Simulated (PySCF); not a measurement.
# Lr(65+) (lawrencium, charge +65): UHF calculation

Configuration: [Kr] 4d2, high-spin 3F determinant. Computed with PySCF 2.14 in an even-tempered Gaussian basis (17 s from 11 bohr⁻², ratio 2.5; 14 p from 14 bohr⁻², ratio 2.5; 8 d from 14 bohr⁻², ratio 2.5; 4 f from 58 bohr⁻², ratio 2.7; 3 g from 88 bohr⁻², ratio 2.7), with the spin-free X2C one-electron Hamiltonian (Gaussian nucleus).

- Total energy: -33933.139651 hartree
- One-electron energy: -39256.5617 hartree
- Hartree (Coulomb) energy: 5755.2543 hartree
- Exchange energy: -431.8322 hartree
- ⟨S²⟩: 2.0002
- ⟨L²⟩: 12.002
- Sum of ⟨r⟩: 5.165 bohr
- Sum of ⟨r²⟩: 1.104 bohr²

```csv
shell,electrons,mean orbital energy (hartree),spread (hartree),"rms radius, mean of both spins (bohr)"
1s α,1,-5807.15612,0,0.0127
1s β,1,-5807.14944,0,0.0127
2s α,1,-1261.05528,0,0.0516
2s β,1,-1260.79584,0,0.0516
2p α,3,-1040.63241,0,0.0503
2p β,3,-1040.33879,0,0.0503
3s α,1,-436.09661,0,0.131
3s β,1,-435.97478,0,0.131
3p α,3,-374.87587,0,0.137
3p β,3,-374.73199,0,0.137
3d α,5,-327.34199,0.37757,0.127
3d β,5,-327.04992,0.11195,0.127
4s α,1,-206.03981,0,0.263
4s β,1,-205.35274,0,0.263
4p α,3,-183.19175,0,0.283
4p β,3,-182.39348,0,0.283
4d α,2,-164.82237,0,0.281
```

Spin-orbit coupling is strong in this species (close to jj coupling), so the high-spin LS determinant is a model state, not a physical level.

Densities and radii are taken from the X2C orbitals without a picture-change correction, which distorts them close to the nucleus.

Spin-orbit constants ζ (cm⁻¹) from the X2C one-electron operator on these orbitals: bare nucleus, nucleus screened by l(l+1)(2l+1)/3 electrons, and screened by the Breit-Pauli mean field of the electrons.

| shell | bare | screened nucleus | mean field |
| --- | --- | --- | --- |
| 2p | 30900000 | 30300000 | 30150000 |
| 3p | 7699000 | 7549000 | 7521000 |
| 3d | 1117000 | 1008000 | 988600 |
| 4p | 2617000 | 2567000 | 2558000 |
| 4d | 380500 | 343500 | 338000 |

To first order the Landé constant is A = 169000 cm⁻¹, so the lowest level has J = 2 and lies 83.8 eV below the centre of the term. This holds in LS coupling only, and this species is close to jj coupling.
